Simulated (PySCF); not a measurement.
# Static response to an electric field

Compound: trimethyl phosphate, C3H9O4P.
Geometry (GFN2-xTB, Å), atoms numbered from 1 in this order:
```xyz
17
C3H9O4P angstrom
C      2.3191   -1.1228    0.0569
O      1.0087   -1.0376   -0.4796
P      0.0016    0.0039    0.1858
O      0.0610    0.1005    1.6471
O     -1.4054   -0.4358   -0.4216
C     -2.1290   -1.4502    0.2562
O      0.3163    1.3502   -0.6086
C     -0.2000    2.5605   -0.0785
H      2.9644   -0.3755   -0.4070
H      2.2956   -0.9617    1.1362
H      2.6894   -2.1232   -0.1664
H     -1.8053   -2.4349   -0.0842
H     -3.1821   -1.3029    0.0172
H     -1.9717   -1.3694    1.3333
H     -0.2014    2.5224    1.0123
H      0.4491    3.3637   -0.4264
H     -1.2173    2.7250   -0.4364
```

Level: CAM-B3LYP/def2-SVPD (PySCF), static field, nuclei fixed, core orbitals frozen in the response. The polarisability tensor in these axes (au):

```
x   76.54 -0.04 -0.56
y   -0.04 76.51 -0.90
z   -0.56 -0.90 62.51
```

Give the principal values, the mean and the anisotropy Δα = √{½[(α1 − α2)² + (α2 − α3)² + (α1 − α3)²]}.

Principal values 62.42, 76.56 and 76.58 au; mean 71.85 au = 10.65 Å³ = 11.85 × 10⁻⁴⁰ C²·m²/J; Δα = 14.14 au (20 % of the mean).

What is the dipole moment, and where does it point?

(-0.03, -0.05, -0.64) D, 0.65 D in size, pointing from the negative to the positive side. Measured along this direction, the outermost atoms are O4 at the negative end and O2, O5 and O7 at the positive end.

Traceless (Buckingham) quadrupole moment about the centre of nuclear charge: eigenvalues?

-16.77, 8.38, 8.40 D·Å. The values depend on the origin, since the dipole doesn't vanish. The electronic extent ⟨r²⟩ about the same centre is 1125 bohr², a root-mean-square distance of 2.06 Å for the 74 electrons.

How large is μ²/3kT at 400 K beside α?

In Gaussian units μ²/3kT = 2.52 Å³ against 10.65 Å³, a ratio of 0.24; the Debye molar polarisation (4π/3)N_A(α + μ²/3kT) is 33.2 cm³/mol, leaving out the vibrational part.

Sum over states: ᾱ = Σ f/ω², ω in Eh. What share falls to these 8 lowest TDDFT singlets (eV, f)? 8.25, 0.0402; 8.26, 0.0404; 8.59, 0.0001; 8.95, 0.0076; 8.95, 0.0076; 9.21, 0.0193; 9.21, 0.0192; 9.22, 0.0233.

They add up to 1.56 au, 2.2 % of the 71.85 au; the largest single term is 0.44 au, from the state at 8.26 eV. Terms in order: 0.44, 0.44, 0.00, 0.07, 0.07, 0.17, 0.17, 0.20 au. Higher excitations give the rest. The strengths listed sum to 0.158.

What would n − 1 = 2πNα be for an ideal gas of these molecules at 400 K and 1 atm, electronic part alone?

N = p/kT = 1.8347 × 10¹⁹ cm⁻³, so n − 1 = 2π × N × 10.65 × 10⁻²⁴ cm³ = 1227 × 10⁻⁶ at long wavelengths, for an ideal gas.

Molar refractivity from α?

Lorentz–Lorenz: R = (4π/3)N_A α = 2.5225 cm³/(mol·Å³) × 10.65 Å³ = 26.9 cm³/mol, in the limit of long wavelengths.

Isolated species at its GFN2-xTB geometry (one conformer only).

The run behind these numbers computed excited states as well. The run took 64 s on one thread, x86-64 server (shared host).
